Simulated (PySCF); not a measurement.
CH5AlFNO, SMILES C[NH][Al]([OH])[F]. Atoms are numbered in the order given.

```xyz
10

Al    -0.0330    -0.5362     0.0000
F     -1.0766    -1.8332     0.0000
N     -0.6843     1.0996     0.0000
C      0.0697     2.3407     0.0000
H     -1.6889     1.2534     0.0000
H     -0.1345     2.9641    -0.8915
H     -0.1345     2.9641     0.8915
H      1.1491     2.1226     0.0000
O      1.6474    -0.7490     0.0000
H      2.1195    -1.5841     0.0000
```

Coordinates come from a r2SCAN-D4/def2-SVP optimisation. The structure was generated by enumeration; whether it is a known compound was not checked. One conformer was computed; it need not be the lowest.

Calculation: PBE/def2-TZVP in PySCF.

ESP charges are fitted to the potential on shells at 1.4 to 2.0 van der Waals radii. Atomic charges (e):

```csv
atom,IAO,Löwdin,meta-Löwdin,ESP fit
Al1,1.33,-0.15,(withheld),1.01
F2,-0.56,-0.01,-0.52,-0.43
N3,-0.70,-0.09,-0.58,-0.69
C4,-0.30,-0.35,(withheld),-0.03
H5,0.27,0.18,(withheld),0.31
H6,0.13,0.11,0.11,0.05
H7,0.13,0.11,0.11,0.05
H8,0.15,0.13,0.12,0.08
O9,-0.81,-0.10,-0.76,-0.73
H10,0.37,0.18,(withheld),0.39
```

Problem. Fill in the missing entries. (Estimate from the structure and the level; the computed values follow.)

Solution. 
- Al1, meta-Löwdin: 1.18
- C4, meta-Löwdin: -0.23
- H5, meta-Löwdin: 0.23
- H10, meta-Löwdin: 0.35
